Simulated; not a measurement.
K IV, 16 electrons, occupied as [Ne] 3s2 3p4 (the NIST ground configuration).

Calculated with a radial shooting solver on a logarithmic mesh with Libxc functionals: non-relativistic Kohn-Sham, SCAN, spin-polarised, spherical densities, point nucleus; open shells are filled with parallel spins first; meta-GGA in the generalised Kohn-Sham scheme.

Energy parts (hartree):
total: -596.94809
kinetic: 596.39842
electron-nucleus: -1393.00537
Hartree: 231.98300
exchange-correlation: -32.32412

Orbitals (lengths in bohr, moments of r in powers of bohr):
orbital  occ.  eigenvalue (hartree)      <r>
1s up       1             -131.0428  0.08158
1s down     1             -131.0131  0.08156
2s up       1             -14.67246   0.3881
2s down     1             -14.65661   0.3880
2p up       3             -12.01112   0.3500
2p down     3             -11.97920   0.3501
3s up       1              -2.75678    1.205
3s down     1              -2.61349    1.217
3p up       3              -2.08752    1.287
3p down     1              -1.95020    1.305

The highest occupied level is 3p down at -53.068 eV. The electron density at the nucleus is 4545 e/bohr^3. Spin moment in Bohr magnetons: 2.

Empty levels of this run are not shown, since the potential may be unsettled where no density lies.

Cost: the calculation behind this took 0.1 s on one thread (processor not recorded).
